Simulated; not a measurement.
Reactions of ClF2GeH3Si (`F[SiH2][GeH]([F])[Cl]`).

Program: an electronic-structure code. Geometries: PBE0-D4/def2-TZVP. ΔE: electronic, gas phase. CCSD(T)/CBS adds triple-zeta CCSD(T) − MP2 to the extrapolated MP2 energy (def2 sets, frozen cores). This one scheme is used for every species. Functionals use def2-TZVPP. For Ge outer-core shells are correlated without core-valence functions, which leaves a few kJ/mol of doubt a bond. Scalar relativity is left out up to krypton. Each species was taken in one conformer, which may not be the lowest.

```tsv
reaction	r2SCAN-D4 (kJ/mol)	ωB97M-V (kJ/mol)	CCSD/CBS(def2) (kJ/mol)	CCSD(T)/CBS(def2) (kJ/mol)
`F[SiH2][GeH]([F])[Cl]` + `[OH][GeH3]` → `F[SiH2][O][GeH3]` + `[F][GeH2][Cl]`	-124	-131	-134	-131
`F[SiH2][GeH]([F])[Cl]` + `CO[SiH2]S` → `CO[SiH2]S[SiH2]F` + `[F][GeH2][Cl]`	-71	-74	-70	-72
`F[SiH2][GeH]([F])[Cl]` + H₂S → `[F][GeH]([SH])[Cl]` + `F[SiH3]`	-48	-50	-48	-49
`F[SiH2][GeH]([F])[Cl]` → `[Cl][GeH]` + `F[SiH2]F`	39	17	15	19
`F[SiH2][GeH]([F])[Cl]` + CH₃NH₂ → `C[NH][GeH]([F])[Cl]` + `F[SiH3]`	-19	-23	-26	-26
`F[SiH2][GeH]([F])[Cl]` + `C=N` → `C=[N][GeH]([F])[Cl]` + `F[SiH3]`	-12	-15	-16	-17
`F[SiH2][GeH]([F])[Cl]` + `[SiH3]N[SiH3]` → `[F][GeH]([Cl])[N]([SiH3])[SiH3]` + `F[SiH3]`	-28	-34	-37	-39
`F[SiH2][GeH]([F])[Cl]` → `[F][GeH2][Cl]` + `F[SiH]`	225	194	202	205
`F[SiH2][GeH]([F])[Cl]` → `[F][GeH]([F])[Cl]` + `[SiH2]`	319	293	299	302
`F[SiH2][GeH]([F])[Cl]` + `C[SiH2]O` → `C[SiH2]O[SiH2]F` + `[F][GeH2][Cl]`	-128	-133	-136	-133
```

Largest T1 diagnostic: 0.015, for `F[SiH]`.

Wall times of runs on species here (3 to 13 atoms): PBE0-D4/def2-TZVPP single point (22 runs), 0.25 to 29 s each on 2 to 4 threads, plus one NVIDIA H100 GPU for 2 of the runs; PBE0-D4/def2-TZVP vibrational analysis (20 runs), 0.9 s to 5.3 min each on 2 to 4 threads, plus one NVIDIA H100 GPU for 3 of the runs. They ran on various AMD EPYC, Arm Neoverse and Intel Xeon processors (where recorded). Some hosts and some GPUs were shared, and the program was a development build.
